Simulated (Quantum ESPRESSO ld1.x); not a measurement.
All-electron atom: the mendelevium ion Md45+ in [Kr] 4d10 4f9 5s1 (not the ground configuration). Method: scalar-relativistic Kohn-Sham, LDA (Slater exchange, VWN5 correlation), spin-polarised, spherical densities, point nucleus; open shells are filled with parallel spins first; computed with ld1.x of Quantum ESPRESSO 7.5.

Radial electron density D(r) = 4 pi r^2 rho(r):

r (bohr)   D(r) (e/bohr)  spin D(r)
0.0007295          25.88     0.0441
0.0008291          30.13     0.0510
0.0009424          34.98     0.0587
0.001071           40.47     0.0674
0.001217           46.65     0.0768
0.001384           53.55     0.0871
0.001572           61.18     0.0981
0.001787           69.51      0.110
0.002048           79.08      0.122
0.002327           88.65      0.133
0.002645           98.59      0.144
0.003006           108.7      0.153
0.003417           118.6      0.159
0.003883           127.9      0.162
0.004413           136.2      0.161
0.005016           143.1      0.154
0.005701           148.0      0.141
0.006479           150.7      0.121
0.007364           150.8     0.0957
0.00837            148.5     0.0664
0.009513           144.2     0.0367
0.01081            138.8     0.0113
0.01229            133.6   -0.00344
0.01397            130.2  -0.000770
0.01587            130.4     0.0250
0.01804            135.5     0.0760
0.0205             145.9      0.148
0.0233             160.7      0.230
0.02649            177.5      0.302
0.03035            193.5      0.339
0.03449            202.5      0.318
0.0392             202.7      0.244
0.04455            193.9      0.154
0.05063            179.6      0.121
0.05755            166.3      0.244
0.06541            160.6      0.618
0.07434            166.1       1.29
0.08449            179.8       2.26
0.09603            192.8       3.53
0.1091             194.5       5.18
0.124              179.5       7.43
0.141              152.7       10.5
0.1602             126.6       14.4
0.1821             113.6       18.5
0.207              116.0       21.5
0.2352             124.4       22.1
0.2674             125.1       20.2
0.3039             110.3       16.5
0.3454             83.27       12.6
0.3925             53.56       9.51
0.4497             28.42       7.07
0.5111             13.64       5.03
0.5809             5.818       3.08
0.6603             2.179       1.51
0.7504            0.6842      0.562
0.8529            0.1685      0.152
0.9694           0.03034     0.0288
1.102           0.003751    0.00366
1.252          0.0002994   0.000296

D(r) has 4 maxima, at r = 0.00696, 0.0368, 0.104, 0.253 bohr, and minima at 0.0148, 0.0654, 0.190 bohr, inside which lie 1.81, 10.72, 30.36 electrons.

The run behind this took 0.98 s on one thread of Intel Xeon at 2.6 GHz. The host was shared with other jobs, which can slow a run.
